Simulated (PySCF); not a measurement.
All values below come from PySCF with PBE-D3(BJ)/def2-TZVP. All species are isolated molecules in the gas phase. Excitations are Tamm–Dancoff values on a coarser integration grid. The basis has no diffuse functions, so Rydberg states are missing or too high.

Reference species (SMILES): `BC` (neutral, multiplicity 1).

The S1 excitation (TDA) comes out as 5.49 eV. The LUMO is -2.26 eV.

Changed species: `CB(C)C` (0 of 3 CH3 replaced by H; the reference has 2 of 3 CH3 replaced by H).

Problem. What does the change do to the S1 excitation (TDA) and LUMO?

Solution. the S1 excitation (TDA) goes up by 0.61 eV, to 6.10 eV; the LUMO goes up by 1.07 eV, to -1.19 eV.
